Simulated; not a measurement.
Species: the mendelevium ion Md3+. Configuration: [Rn] 5f8.5 7s0.5 7p3 (fractional occupations, a model configuration). Calculated with a radial shooting solver on a logarithmic mesh with Libxc functionals: Dirac Kohn-Sham, LDA (Slater exchange, Perdew-Wang correlation), spin-unpolarised, spherical densities, finite nucleus; open shells fill j = l - 1/2 first; Fermi nuclear charge, rms radius 5.89 fm (estimated from 0.836 A^(1/3) + 0.57 fm).

Unscreened Slater integrals over Kohn-Sham orbitals (eV). Large and small components are both included.

integral           value
F0(7p3/2,7p3/2)   7.5397
F2(7p3/2,7p3/2)   4.1993
F0(7p3/2,7p1/2)   7.9672
G2(7p3/2,7p1/2)   4.0736
F0(7p3/2,7s1/2)   8.3065
G1(7p3/2,7s1/2)   4.4078
F0(7p3/2,5f7/2)   9.6938
F2(7p3/2,5f7/2)   1.8865
G2(7p3/2,5f7/2)  0.48172
G4(7p3/2,5f7/2)  0.44475
F0(7p1/2,7p1/2)   8.5346
F0(7p1/2,7s1/2)   9.0028
G1(7p1/2,7s1/2)   6.0954
F0(7p1/2,5f7/2)   10.842
G4(7p1/2,5f7/2)  0.56159
F0(7s1/2,7s1/2)   9.6028
F0(7s1/2,5f7/2)   12.051
G3(7s1/2,5f7/2)  0.72985
F0(5f7/2,5f7/2)   25.819
F2(5f7/2,5f7/2)   13.086
F4(5f7/2,5f7/2)   8.6550
F6(5f7/2,5f7/2)   6.3982

Cost: the calculation behind this took 0.21 s (wall time) on one thread (processor not recorded).
